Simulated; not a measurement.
Basis-set series for `BCBS`. The species carries charge 0 and has multiplicity 1. The structure was optimised at the PBE0-D4/def2-TZVP level. It is one conformer, not always the lowest.

Cartesian coordinates in Å:
```
B -0.551 -1.262 -0.541
C 0.643 -0.406 -0.046
B -0.013 0.695 0.852
S -0.308 2.373 0.343
H -0.949 -1.170 -1.667
H -1.123 -1.993 0.214
H 1.250 -1.013 0.639
H 1.248 0.013 -0.851
H -0.407 0.453 1.954
H 0.209 2.310 -0.897
```

```
functional       basis  functions  energy (Eh)  HOMO (eV)  LUMO (eV)
   PBE0-D4  def2-TZVPP        219   -489.39754      -8.19      -1.89
   PBE0-D4  def2-QZVPP        421   -489.41527      -8.21      -1.91
   ωB97M-V  def2-TZVPP        219   -489.57618     -10.37       0.08
   ωB97M-V  def2-QZVPP        421   -489.59290     -10.38       0.03
```

**Question.** Give the rows for def2-SVP. (An estimate is asked.)

**Answer.** The program gave:
| functional | basis | functions | energy (Eh) | HOMO (eV) | LUMO (eV) |
| --- | --- | --- | --- | --- | --- |
| PBE0-D4 | def2-SVP | 90 | -489.16323 | -8.13 | -1.79 |
| ωB97M-V | def2-SVP | 90 | -489.33499 | -10.27 | 0.26 |

Positive LUMOs are unbound and depend on the basis.

Wall-clock times of runs on this molecule (10 atoms): PBE0-D4/def2-SVP single point, 2.4 s; PBE0-D4/def2-QZVPP single point, 22 s; wB97M-V/def2-TZVPP single point, 32 s; PBE0-D4/def2-TZVP vibrational analysis, 5.5 min. They ran on 2 threads of Intel Xeon at 2.5 GHz. The hosts were shared, and the program was a development build.
